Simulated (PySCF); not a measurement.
# Relativistic effects on the NMR shieldings of [Pt(phosphinine)Cl3]-, [C5H5Cl3PPt]-

Cartesian coordinates in Å; atom numbers follow the order of the lines, from 1:
```xyz
15

Pt   -2.837    0.236   -0.491
P    -0.690    0.055   -0.131
C     0.381    1.252    0.486
C     1.735    1.011    0.691
C     2.366   -0.207    0.423
C     1.677   -1.311   -0.088
C     0.317   -1.320   -0.377
H    -0.074    2.219    0.714
H     2.346    1.829    1.089
H     3.437   -0.301    0.620
H     2.245   -2.231   -0.271
H    -0.181   -2.207   -0.777
Cl   -2.755    2.445    0.303
Cl   -5.137    0.429   -0.865
Cl   -2.862   -1.975   -1.280
```

Total charge -1.

Level of theory for the GIAO shieldings: PBE0/pcSseg-1 (x2c-TZVPall-2c with s functions decontracted on Pt, pcSseg-1 with s functions decontracted on P, pcSseg-1 with s functions decontracted on Cl), no solvent, Gaussian nuclear model, PBE0-D3(BJ)/def2-SVP geometry (PySCF 2.14 with density-fitted X2C routines).

Equivalent atoms are averaged.

Isotropic shieldings, spin-free X2C:
```json
{"atoms": "Pt1", "σ (ppm)": "1385"}
{"atoms": "Cl13/Cl15", "σ (ppm)": "1101.5"}
{"atoms": "Cl14", "σ (ppm)": "915.1"}
{"atoms": "P2", "σ (ppm)": "97.6"}
{"atoms": "C3/C7", "σ (ppm)": "39.7"}
{"atoms": "C4/C6", "σ (ppm)": "44.8"}
{"atoms": "C5", "σ (ppm)": "62.0"}
{"atoms": "H8/H12", "σ (ppm)": "22.15"}
{"atoms": "H9/H11", "σ (ppm)": "23.78"}
{"atoms": "H10", "σ (ppm)": "24.70"}
```

**Question.** What does spin–orbit coupling add to each value?

**Answer.** 
| atoms | place against the nearest atom past Zn | spin change | σ, full (ppm) |
| --- | --- | --- | --- |
| Pt1 | itself | +4549 | 5934 |
| Cl13/Cl15 | bonded | -3.6 | 1097.9 |
| Cl14 | bonded | +26.5 | 941.6 |
| P2 | bonded | +72.5 | 170.1 |
| C3/C7 | 2 bonds away | +8.6 | 48.3 |
| C4/C6 | 3 bonds away | -2.1 | 42.6 |
| C5 | 4 bonds away | +2.7 | 64.7 |
| H8/H12 | 3 bonds away | -0.50 | 21.65 |
| H9/H11 | 4 bonds away | +0.21 | 23.99 |
| H10 | 5 bonds away | -0.60 | 24.10 |

Spin change: spin–orbit X2C less spin-free X2C; at a heavy nucleus it also holds the spin-dependent field terms, which shield all compounds of the element alike (a few ppm at F already). Among H and C the largest spin change is at C3/C7 (2 bonds away): shielded by 8.6 ppm, so its chemical shift falls against a spin-free estimate.

**Question.** How much does spin–orbit coupling lower the total energy, and what happens to the HOMO–LUMO gap?

**Answer.** With screened-nuclear spin–orbit coupling the energy falls by 468.3 eV, nearly all of it in the cores of the heavy atoms; the gap goes from 4.09 to 3.93 eV.

Cost: of two timed runs behind this (inputs of 15 atoms), the shorter took 5.8 min of wall time and the longer 26 min, on one thread of Arm Neoverse V2. The hosts were shared with other jobs.
